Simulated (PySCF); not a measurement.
Isomers of C6H8OS2Si.

All values: PBE0/pcSseg-1 (PySCF) at GFN2-xTB geometries, gas phase, one conformer each.

Problem. Rank by HOMO–LUMO gap, lowest first.
A. `[O:1]=[CH:2][c:3]1[cH:4][cH:5][c:6]([CH2:7][S:8][SiH3:9])[s:10]1` with O1–C2–C3–C4 -179°, C5–C6–C7–S8 75°, C6–C7–S8–Si9 64°
B. `[OH:1][c:2]1[cH:3][cH:4][c:5]([Si@@H:6]2[CH2:7][CH2:8][S:9]2)[s:10]1` with H–O1–C2–C3 179°, C4–C5–Si6–C7 81°, C5–Si6–C7–C8 -120°, Si6–C7–C8–S9 10°, C7–C8–S9–Si6 -9°, C5–Si6–S9–C8 125°
C. `[CH3:1][C:2](=[O:3])[c:4]1[cH:5][s:6][cH:7][c:8]1[S:9][SiH3:10]` with C1–C2–C4–C5 -21°, C7–C8–S9–Si10 -105°
D. `[O:1]=[CH:2][CH2:3][S:4][SiH2:5][c:6]1[cH:7][cH:8][cH:9][s:10]1` with O1–C2–C3–S4 -89°, C2–C3–S4–Si5 67°, C3–S4–Si5–C6 163°, S4–Si5–C6–C7 2°
E. `[CH:1]#[C:2]/[C:3]([S:4][CH3:5])=[C:6](/[CH:7]=[O:8])[S:9][SiH3:10]` with C2–C3–S4–C5 2°, C3–C6–C7–O8 180°, C3–C6–S9–Si10 -179°
F. `[CH3:1][CH2:2][S:3][SiH2:4][c:5]1[cH:6][c:7](=[O:8])[c:9]1=[S:10]` with C1–C2–S3–Si4 180°, C2–S3–Si4–C5 180°, S3–Si4–C5–C6 0°

Solution. E (3.19 eV), F (3.79 eV), A (4.77 eV), C (5.04 eV), B (5.60 eV), D (5.90 eV).

Problem. Rank by LUMO energy, lowest first.
A. `[O:1]=[CH:2][CH2:3][S:4][SiH2:5][c:6]1[cH:7][cH:8][cH:9][s:10]1` with O1–C2–C3–S4 -89°, C2–C3–S4–Si5 67°, C3–S4–Si5–C6 163°, S4–Si5–C6–C7 2°
B. `[CH3:1][C:2](=[O:3])[c:4]1[cH:5][s:6][cH:7][c:8]1[S:9][SiH3:10]` with C1–C2–C4–C5 -21°, C7–C8–S9–Si10 -105°
C. `[OH:1][c:2]1[cH:3][cH:4][c:5]([Si@@H:6]2[CH2:7][CH2:8][S:9]2)[s:10]1` with H–O1–C2–C3 179°, C4–C5–Si6–C7 81°, C5–Si6–C7–C8 -120°, Si6–C7–C8–S9 10°, C7–C8–S9–Si6 -9°, C5–Si6–S9–C8 125°
D. `[CH:1]#[C:2]/[C:3]([S:4][CH3:5])=[C:6](\[CH:7]=[O:8])[S:9][SiH3:10]` with C2–C3–S4–C5 0°, C3–C6–C7–O8 180°, C3–C6–S9–Si10 180°
E. `[O:1]=[CH:2][c:3]1[cH:4][cH:5][c:6]([CH2:7][S:8][SiH3:9])[s:10]1` with O1–C2–C3–C4 -179°, C5–C6–C7–S8 75°, C6–C7–S8–Si9 64°
F. `[CH3:1][S:2][c:3]1[cH:4][s:5][c:6]([SiH2:7][CH:8]=[O:9])[cH:10]1` with C1–S2–C3–C4 0°, S5–C6–Si7–C8 -48°, C6–Si7–C8–O9 -135°

Solution. D (-2.73 eV), E (-2.18 eV), B (-1.64 eV), F (-1.52 eV), A (-1.21 eV), C (-0.86 eV).

Problem. Rank by the highest Hirshfeld charge on any atom, highest value first.
A. `[OH:1][c:2]1[cH:3][cH:4][c:5]([SH:6])[cH:7][c:8]1[S:9][SiH3:10]` with H–O1–C2–C3 -175°, C4–C5–S6–H 178°, C7–C8–S9–Si10 -86°
B. `[CH3:1][C:2]1=[C:3]([S:4][SiH3:5])[C:6](=[S:7])[CH2:8][C:9]1=[O:10]` with C2–C3–S4–Si5 179°
C. `[CH3:1][S:2][c:3]1[cH:4][s:5][c:6]([SiH2:7][CH:8]=[O:9])[cH:10]1` with C1–S2–C3–C4 0°, S5–C6–Si7–C8 -48°, C6–Si7–C8–O9 -135°
D. `[O:1]=[CH:2][CH2:3][S:4][SiH2:5][c:6]1[cH:7][cH:8][cH:9][s:10]1` with O1–C2–C3–S4 -89°, C2–C3–S4–Si5 67°, C3–S4–Si5–C6 163°, S4–Si5–C6–C7 2°
E. `[CH:1]#[C:2]/[C:3]([S:4][CH3:5])=[C:6](/[CH:7]=[O:8])[S:9][SiH3:10]` with C2–C3–S4–C5 2°, C3–C6–C7–O8 180°, C3–C6–S9–Si10 -179°

Solution. C (+0.332 e), A (+0.305 e), D (+0.293 e), B (+0.271 e), E (+0.258 e).

All values together:

```csv
SMILES,μ (D),HOMO (eV),LUMO (eV),lowest IAO charge (e),highest IAO charge (e),lowest Hirshfeld charge (e),highest Hirshfeld charge (e)
CC(=O)c1cscc1S[SiH3],3.22,-6.69,-1.64,-0.478 (C),+0.567 (Si),-0.208 (O),+0.293 (Si)
Oc1ccc([Si@@H]2CCS2)s1,2.85,-6.46,-0.86,-0.557 (C),+0.852 (Si),-0.174 (O),+0.331 (Si)
CCS[SiH2]c1cc(=O)c1=S,5.40,-6.80,-3.01,-0.417 (C),+0.693 (Si),-0.213 (O),+0.313 (Si)
O=C1[C@@H]2[C@@H](S)[C@H]3[C@@H]2[C@@]13S[SiH3],1.91,-6.77,-0.45,-0.421 (O),+0.572 (Si),-0.210 (O),+0.283 (Si)
O=Cc1ccc(CS[SiH3])s1,2.61,-6.94,-2.18,-0.411 (O),+0.538 (Si),-0.244 (O),+0.283 (Si)
C#C/C(SC)=C(/C=O)S[SiH3],5.25,-6.09,-2.90,-0.498 (C),+0.594 (Si),-0.150 (O),+0.258 (Si)
C#C/C(SC)=C(\C=O)S[SiH3],5.60,-6.24,-2.73,-0.507 (C),+0.598 (Si),-0.159 (O),+0.262 (Si)
Oc1ccc(S)cc1S[SiH3],2.15,-6.10,-0.86,-0.474 (O),+0.562 (Si),-0.186 (O),+0.305 (Si)
CC1=C(S[SiH3])C(=S)CC1=O,1.67,-7.00,-3.43,-0.441 (C),+0.547 (Si),-0.232 (O),+0.271 (Si)
CSc1csc([SiH2]C=O)c1,3.65,-6.28,-1.52,-0.506 (C),+0.720 (Si),-0.210 (O),+0.332 (Si)
O=CCS[SiH2]c1cccs1,1.89,-7.10,-1.21,-0.449 (C),+0.707 (Si),-0.209 (O),+0.293 (Si)
```

Conformers: `[CH3:1][C:2](=[O:3])[c:4]1[cH:5][s:6][cH:7][c:8]1[S:9][SiH3:10]` with C1–C2–C4–C5 -21°, C7–C8–S9–Si10 -105°; `[OH:1][c:2]1[cH:3][cH:4][c:5]([Si@@H:6]2[CH2:7][CH2:8][S:9]2)[s:10]1` with H–O1–C2–C3 179°, C4–C5–Si6–C7 81°, C5–Si6–C7–C8 -120°, Si6–C7–C8–S9 10°, C7–C8–S9–Si6 -9°, C5–Si6–S9–C8 125°; `[CH3:1][CH2:2][S:3][SiH2:4][c:5]1[cH:6][c:7](=[O:8])[c:9]1=[S:10]` with C1–C2–S3–Si4 180°, C2–S3–Si4–C5 180°, S3–Si4–C5–C6 0°; `[O:1]=[C:2]1[C@@H:3]2[C@@H:4]([SH:5])[C@H:6]3[C@@H:7]2[C@@:8]13[S:9][SiH3:10]` with C3–C4–S5–H 166°, C7–C8–S9–Si10 113°; `[O:1]=[CH:2][c:3]1[cH:4][cH:5][c:6]([CH2:7][S:8][SiH3:9])[s:10]1` with O1–C2–C3–C4 -179°, C5–C6–C7–S8 75°, C6–C7–S8–Si9 64°; `[CH:1]#[C:2]/[C:3]([S:4][CH3:5])=[C:6](/[CH:7]=[O:8])[S:9][SiH3:10]` with C2–C3–S4–C5 2°, C3–C6–C7–O8 180°, C3–C6–S9–Si10 -179°; `[CH:1]#[C:2]/[C:3]([S:4][CH3:5])=[C:6](\[CH:7]=[O:8])[S:9][SiH3:10]` with C2–C3–S4–C5 0°, C3–C6–C7–O8 180°, C3–C6–S9–Si10 180°; `[OH:1][c:2]1[cH:3][cH:4][c:5]([SH:6])[cH:7][c:8]1[S:9][SiH3:10]` with H–O1–C2–C3 -175°, C4–C5–S6–H 178°, C7–C8–S9–Si10 -86°; `[CH3:1][C:2]1=[C:3]([S:4][SiH3:5])[C:6](=[S:7])[CH2:8][C:9]1=[O:10]` with C2–C3–S4–Si5 179°; `[CH3:1][S:2][c:3]1[cH:4][s:5][c:6]([SiH2:7][CH:8]=[O:9])[cH:10]1` with C1–S2–C3–C4 0°, S5–C6–Si7–C8 -48°, C6–Si7–C8–O9 -135°; `[O:1]=[CH:2][CH2:3][S:4][SiH2:5][c:6]1[cH:7][cH:8][cH:9][s:10]1` with O1–C2–C3–S4 -89°, C2–C3–S4–Si5 67°, C3–S4–Si5–C6 163°, S4–Si5–C6–C7 2°.

Timing: 10 timed runs behind this (PBE0/pcSseg-1 NMR shielding; inputs of 18 atoms) took 57 to 79 s of wall time each (median 60 s), on one thread of Arm Neoverse V1 or Arm Neoverse V2. The hosts were shared, so the times are rough.
